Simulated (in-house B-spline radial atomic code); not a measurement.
Inner levels of flerovium as electrons are removed. A shift is the extra binding of the orbital against the neutral atom ([Rn] 5f14 6d10 7s2 7p1/2(2)). The density at the nucleus is averaged over the nuclear charge. Computed with a B-spline radial code for spherical atoms: Dirac-Hartree-Fock, jj configuration that fills j = l - 1/2 first, finite nuclei.

For ions that NIST doesn't list, the configuration is carried over from the isoelectronic series.

A number in brackets counts the electrons of a j subshell.

```json
{"ion": "Fl15+", "configuration": "[Rn] 5f5/2(6) 5f7/2(7)", "shift of 2s1/2 (eV)": "277.58", "shift of 4s1/2 (eV)": "273.6", "shift of 4f7/2 (eV)": "272.81", "radius of 2s1/2 (bohr)": "0.038857", "radius of 4s1/2 (bohr)": "0.22187", "radius of 4f7/2 (bohr)": "0.24817", "Σ<r²> (bohr²)": "22.946", "change of density at nucleus (bohr⁻³)": "876.7"}
{"ion": "Fl16+", "configuration": "[Rn] 5f5/2(6) 5f7/2(6)", "shift of 2s1/2 (eV)": "?", "shift of 4s1/2 (eV)": "?", "shift of 4f7/2 (eV)": "?", "radius of 2s1/2 (bohr)": "?", "radius of 4s1/2 (bohr)": "?", "radius of 4f7/2 (bohr)": "?", "Σ<r²> (bohr²)": "?", "change of density at nucleus (bohr⁻³)": "?"}
{"ion": "Fl17+", "configuration": "[Rn] 5f5/2(6) 5f7/2(5)", "shift of 2s1/2 (eV)": "350.93", "shift of 4s1/2 (eV)": "346.77", "shift of 4f7/2 (eV)": "344.8", "radius of 2s1/2 (bohr)": "0.038858", "radius of 4s1/2 (bohr)": "0.2218", "radius of 4f7/2 (bohr)": "0.24796", "Σ<r²> (bohr²)": "21.182", "change of density at nucleus (bohr⁻³)": "4268.4"}
{"ion": "Fl18+", "configuration": "[Rn] 5f5/2(6) 5f7/2(4)", "shift of 2s1/2 (eV)": "389.04", "shift of 4s1/2 (eV)": "384.67", "shift of 4f7/2 (eV)": "382.07", "radius of 2s1/2 (bohr)": "0.038858", "radius of 4s1/2 (bohr)": "0.22177", "radius of 4f7/2 (bohr)": "0.24784", "Σ<r²> (bohr²)": "20.361", "change of density at nucleus (bohr⁻³)": "6056.5"}
{"ion": "Fl19+", "configuration": "[Rn] 5f5/2(6) 5f7/2(3)", "shift of 2s1/2 (eV)": "428.1", "shift of 4s1/2 (eV)": "423.44", "shift of 4f7/2 (eV)": "420.16", "radius of 2s1/2 (bohr)": "0.038859", "radius of 4s1/2 (bohr)": "0.22173", "radius of 4f7/2 (bohr)": "0.2477", "Σ<r²> (bohr²)": "19.577", "change of density at nucleus (bohr⁻³)": "7906.7"}
{"ion": "Fl20+", "configuration": "[Rn] 5f5/2(6) 5f7/2(2)", "shift of 2s1/2 (eV)": "468.09", "shift of 4s1/2 (eV)": "463.06", "shift of 4f7/2 (eV)": "459.07", "radius of 2s1/2 (bohr)": "0.038859", "radius of 4s1/2 (bohr)": "0.22168", "radius of 4f7/2 (bohr)": "0.24756", "Σ<r²> (bohr²)": "18.825", "change of density at nucleus (bohr⁻³)": "9815.3"}
{"ion": "Fl21+", "configuration": "[Rn] 5f5/2(6) 5f7/2(1)", "shift of 2s1/2 (eV)": "509", "shift of 4s1/2 (eV)": "503.51", "shift of 4f7/2 (eV)": "498.78", "radius of 2s1/2 (bohr)": "0.038859", "radius of 4s1/2 (bohr)": "0.22164", "radius of 4f7/2 (bohr)": "0.2474", "Σ<r²> (bohr²)": "18.105", "change of density at nucleus (bohr⁻³)": "11785.8"}
{"ion": "Fl22+", "configuration": "[Rn] 5f5/2(6)", "shift of 2s1/2 (eV)": "550.83", "shift of 4s1/2 (eV)": "544.79", "shift of 4f7/2 (eV)": "539.28", "radius of 2s1/2 (bohr)": "0.03886", "radius of 4s1/2 (bohr)": "0.22159", "radius of 4f7/2 (bohr)": "0.24723", "Σ<r²> (bohr²)": "17.413", "change of density at nucleus (bohr⁻³)": "13816.1"}
{"ion": "Fl23+", "configuration": "[Rn] 5f5/2(5)", "shift of 2s1/2 (eV)": "594.36", "shift of 4s1/2 (eV)": "587.44", "shift of 4f7/2 (eV)": "581.69", "radius of 2s1/2 (bohr)": "0.03886", "radius of 4s1/2 (bohr)": "0.22153", "radius of 4f7/2 (bohr)": "0.247", "Σ<r²> (bohr²)": "16.757", "change of density at nucleus (bohr⁻³)": "16000.1"}
{"ion": "Fl24+", "configuration": "[Rn] 5f5/2(4)", "shift of 2s1/2 (eV)": "638.81", "shift of 4s1/2 (eV)": "630.9", "shift of 4f7/2 (eV)": "624.9", "radius of 2s1/2 (bohr)": "0.03886", "radius of 4s1/2 (bohr)": "0.22147", "radius of 4f7/2 (bohr)": "0.24677", "Σ<r²> (bohr²)": "16.126", "change of density at nucleus (bohr⁻³)": "18243.2"}
{"ion": "Fl25+", "configuration": "[Xe] 4f14 5d10 5f5/2(6) 5f7/2(2) 6s2 6p1/2(1)", "shift of 2s1/2 (eV)": "627.81", "shift of 4s1/2 (eV)": "614.37", "shift of 4f7/2 (eV)": "610.21", "radius of 2s1/2 (bohr)": "0.038857", "radius of 4s1/2 (bohr)": "0.22161", "radius of 4f7/2 (bohr)": "0.24717", "Σ<r²> (bohr²)": "13.407", "change of density at nucleus (bohr⁻³)": "12047.1"}
{"ion": "Fl26+", "configuration": "[Xe] 4f14 5d10 5f5/2(6) 5f7/2(2) 6s2", "shift of 2s1/2 (eV)": "664.39", "shift of 4s1/2 (eV)": "648.65", "shift of 4f7/2 (eV)": "644.36", "radius of 2s1/2 (bohr)": "0.038856", "radius of 4s1/2 (bohr)": "0.22158", "radius of 4f7/2 (bohr)": "0.24707", "Σ<r²> (bohr²)": "12.577", "change of density at nucleus (bohr⁻³)": "8304"}
{"ion": "Fl27+", "configuration": "[Xe] 4f14 5d10 5f5/2(6) 5f7/2(1) 6s2", "shift of 2s1/2 (eV)": "?", "shift of 4s1/2 (eV)": "?", "shift of 4f7/2 (eV)": "?", "radius of 2s1/2 (bohr)": "?", "radius of 4s1/2 (bohr)": "?", "radius of 4f7/2 (bohr)": "?", "Σ<r²> (bohr²)": "?", "change of density at nucleus (bohr⁻³)": "?"}
{"ion": "Fl28+", "configuration": "[Xe] 4f14 5d10 5f5/2(6) 6s2", "shift of 2s1/2 (eV)": "?", "shift of 4s1/2 (eV)": "?", "shift of 4f7/2 (eV)": "?", "radius of 2s1/2 (bohr)": "?", "radius of 4s1/2 (bohr)": "?", "radius of 4f7/2 (bohr)": "?", "Σ<r²> (bohr²)": "?", "change of density at nucleus (bohr⁻³)": "?"}
{"ion": "Fl29+", "configuration": "[Xe] 4f14 5d10 5f5/2(5) 6s2", "shift of 2s1/2 (eV)": "802.19", "shift of 4s1/2 (eV)": "782.9", "shift of 4f7/2 (eV)": "776.68", "radius of 2s1/2 (bohr)": "0.038857", "radius of 4s1/2 (bohr)": "0.2214", "radius of 4f7/2 (bohr)": "0.2464", "Σ<r²> (bohr²)": "11.01", "change of density at nucleus (bohr⁻³)": "14460.4"}
{"ion": "Fl30+", "configuration": "[Xe] 4f14 5d10 5f5/2(4) 6s2", "shift of 2s1/2 (eV)": "850.44", "shift of 4s1/2 (eV)": "829.58", "shift of 4f7/2 (eV)": "823.07", "radius of 2s1/2 (bohr)": "0.038857", "radius of 4s1/2 (bohr)": "0.22133", "radius of 4f7/2 (bohr)": "0.24613", "Σ<r²> (bohr²)": "10.529", "change of density at nucleus (bohr⁻³)": "16709.5"}
{"ion": "Fl31+", "configuration": "[Xe] 4f14 5d10 5f5/2(3) 6s2", "shift of 2s1/2 (eV)": "899.58", "shift of 4s1/2 (eV)": "877.02", "shift of 4f7/2 (eV)": "870.21", "radius of 2s1/2 (bohr)": "0.038858", "radius of 4s1/2 (bohr)": "0.22126", "radius of 4f7/2 (bohr)": "0.24585", "Σ<r²> (bohr²)": "10.063", "change of density at nucleus (bohr⁻³)": "19020.8"}
{"ion": "Fl32+", "configuration": "[Xe] 4f14 5d10 5f5/2(2) 6s2", "shift of 2s1/2 (eV)": "949.6", "shift of 4s1/2 (eV)": "925.22", "shift of 4f7/2 (eV)": "918.1", "radius of 2s1/2 (bohr)": "0.038858", "radius of 4s1/2 (bohr)": "0.22118", "radius of 4f7/2 (bohr)": "0.24555", "Σ<r²> (bohr²)": "9.6125", "change of density at nucleus (bohr⁻³)": "21391.8"}
{"ion": "Fl33+", "configuration": "[Xe] 4f14 5d10 5f5/2(1) 6s2", "shift of 2s1/2 (eV)": "1000.51", "shift of 4s1/2 (eV)": "974.18", "shift of 4f7/2 (eV)": "966.72", "radius of 2s1/2 (bohr)": "0.038859", "radius of 4s1/2 (bohr)": "0.22111", "radius of 4f7/2 (bohr)": "0.24524", "Σ<r²> (bohr²)": "9.1756", "change of density at nucleus (bohr⁻³)": "23822.6"}
```

Task: Fill in the row of Fl16+.

Result: shift of 2s1/2 (eV): 313.77; shift of 4s1/2 (eV): 309.74; shift of 4f7/2 (eV): 308.37; radius of 2s1/2 (bohr): 0.038857; radius of 4s1/2 (bohr): 0.22184; radius of 4f7/2 (bohr): 0.24807; Σ<r²> (bohr²): 22.043; change of density at nucleus (bohr⁻³): 2543.1.

Task: Fill in the row of Fl27+.

Result: shift of 2s1/2 (eV): 709.17; shift of 4s1/2 (eV): 692.43; shift of 4f7/2 (eV): 687.33; radius of 2s1/2 (bohr): 0.038856; radius of 4s1/2 (bohr): 0.22152; radius of 4f7/2 (bohr): 0.24687; Σ<r²> (bohr²): 12.033; change of density at nucleus (bohr⁻³): 10258.1.

Task: Fill in the row of Fl28+.

Result: shift of 2s1/2 (eV): 754.83; shift of 4s1/2 (eV): 736.99; shift of 4f7/2 (eV): 731.05; radius of 2s1/2 (bohr): 0.038857; radius of 4s1/2 (bohr): 0.22147; radius of 4f7/2 (bohr): 0.24666; Σ<r²> (bohr²): 11.508; change of density at nucleus (bohr⁻³): 12269.2.

Run times: 20 timed runs behind this took 0.98 to 2.3 s of wall time each (median 1.4 s), on one thread (processor not recorded).
